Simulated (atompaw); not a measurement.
# Building the PAW (atompaw) potential for protactinium (LDA (PW92), scalar-relativistic).

Input for atompaw 4.2.0.5:

```
Pa 91
LDA-PW scalarrelativistic loggrid 2001 logderivrange -3 5 201
7 7 6 5 0 0
7 0 0.5
7 1 0
6 2 1
5 3 2
0 0 0
c
c
c
c
c
c
v
c
c
c
c
c
v
c
c
c
v
c
v
3
3.00 2.65 2.75 2.80
y
0.2
n
y
0.65
n
y
0.9
n
y
3.8
n
bloechl gaussian
4 0 troulliermartins
PWSCFOUT
UPFDX 0.0125d0 UPFXMIN -7.d0 UPFZMESH 91.d0
END
```

Command:

```bash
atompaw < Pa.input > Pa.log
```

The program printed (summary file):

```
Completed calculations for Pa (AE)

 Exchange-correlation type: LDA, Perdew-Wang correlation

 Radial integration grid is logarithmic
 r0 =   7.6178356E-05 h =   6.9322304E-03   n =      2001 rmax =   8.0000000E+01

 Scalar relativistic calculation

 AEatom converged in  32 iterations
   nz     =  91.00
   delta  =       1.102229976146E-14

 All Electron Orbital energies:
  n  l      occupancy      energy
  1  0      2.0000000E+00 -8.3038662E+03
  2  0      2.0000000E+00 -1.5467513E+03
  3  0      2.0000000E+00 -3.8949361E+02
  4  0      2.0000000E+00 -9.8946987E+01
  5  0      2.0000000E+00 -2.2352174E+01
  6  0      2.0000000E+00 -4.0648748E+00
  7  0      5.0000000E-01 -8.8991424E-01
  2  1      6.0000000E+00 -1.2896121E+03
  3  1      6.0000000E+00 -3.1795720E+02
  4  1      6.0000000E+00 -7.5577018E+01
  5  1      6.0000000E+00 -1.5159306E+01
  6  1      6.0000000E+00 -2.3431723E+00
  7  1      0.0000000E+00 -5.6827026E-01
  3  2      1.0000000E+01 -2.5495331E+02
  4  2      1.0000000E+01 -5.1754118E+01
  5  2      1.0000000E+01 -7.5351899E+00
  6  2      1.0000000E+00 -8.1245531E-01
  4  3      1.4000000E+01 -2.6353337E+01
  5  3      2.0000000E+00 -8.6769292E-01

 Total energy
   Total                    :   -54383.62624626255274

 ---
 Completed calculations for Pa (SC)

 Exchange-correlation type: LDA, Perdew-Wang correlation

 Radial integration grid is logarithmic
 r0 =   7.6178356E-05 h =   6.9322304E-03   n =      2001 rmax =   8.0000000E+01

 Scalar relativistic calculation

 SCatom converged in   4 iterations
   nz     =  91.00
   delta  =       7.457080177840E-17

 Valence Electron Orbital energies:
  n  l      occupancy      energy
   7  0      5.0000000E-01 -8.8991424E-01
   7  1      0.0000000E+00 -5.6827026E-01
   6  2      1.0000000E+00 -8.1245531E-01
   5  3      2.0000000E+00 -8.6769293E-01

 Total energy
   Total                    :   -54383.62624626482284
   Valence                  :     -900.61536262934101

 PAW parameters:
       lmax =            3
         rc =    3.0133648230640806
        irc =         1528
   rc_shape =    2.6598609026590951
    rc_vloc =    2.7536738258892535
    rc_core =    2.8115423656297582
   Vloc: Norm-conserving Troullier-Martins with l= 4;e=   0.0000E+00
   Projector type: Bloechl + Gram-Schmidt ortho.
   Gaussian compensation charge shape with gausstol =   1.0000E-04

 Number of basis functions     8
 No.   n  nodes  l      Energy         Cp coeff         Occ
  1    7    6    0   -0.8899142E+00 -0.2044545E+02  0.5000000E+00
  2  999    7    0    0.2000000E+00 -0.9010475E+01  0.0000000E+00
  3    7    5    1   -0.5682703E+00 -0.8915792E+02  0.0000000E+00
  4  999    6    1    0.6500000E+00 -0.7821382E+01  0.0000000E+00
  5    6    3    2   -0.8124553E+00 -0.5211942E+01  0.1000000E+01
  6  999    4    2    0.9000000E+00 -0.6786718E+01  0.0000000E+00
  7    5    1    3   -0.8676929E+00  0.4091303E+01  0.2000000E+01
  8  999    2    3    0.3800000E+01 -0.1074706E+02  0.0000000E+00

 Eigenvalues of overlap operator (in the basis of projectors):
    1        1.12600600E-02
    2        6.73023186E-02
    3        1.09169373E-01
    4        2.02501895E-01
    5        1.76818174E+00
    6        1.41033989E+01
    7        6.48892105E+01
    8        6.59185740E+02

 Orbital leakage outside PAW augmentation regions
   orb  is_core?  %out_of_sphere
   1 0    T           0.00
   2 0    T           0.00
   3 0    T           0.00
   4 0    T          -0.00
   5 0    T           0.00
   6 0    T           0.65
   7 0    F          71.90
   2 1    T           0.00
   3 1    T           0.00
   4 1    T           0.00
   5 1    T           0.00
   6 1    T           4.73
   7 1    F          90.24
   3 2    T           0.00
   4 2    T           0.00
   5 2    T           0.00
   6 2    F          39.93
   4 3    T           0.00
   5 3    F           5.19

 Summary of PAW energies
   Total valence energy     :   -900.61537373554972
   Smooth energy            :     26.81259632474547
   One center               :   -927.42797006029525
   Smooth kinetic           :      7.39809016280799
   Vloc energy              :     -1.10972708057379
   Smooth exch-corr         :     -5.10432444291807
   One-center xc            :   -892.69019864760821
```

Note: ghost states, extra bound levels that the all-electron valence spectrum of the same l lacks: s at -40.6 eV, p at -30.4 eV. A true bound ghost makes a file unfit for plane-wave use.

The run took about 10 s on one core of a shared server CPU.
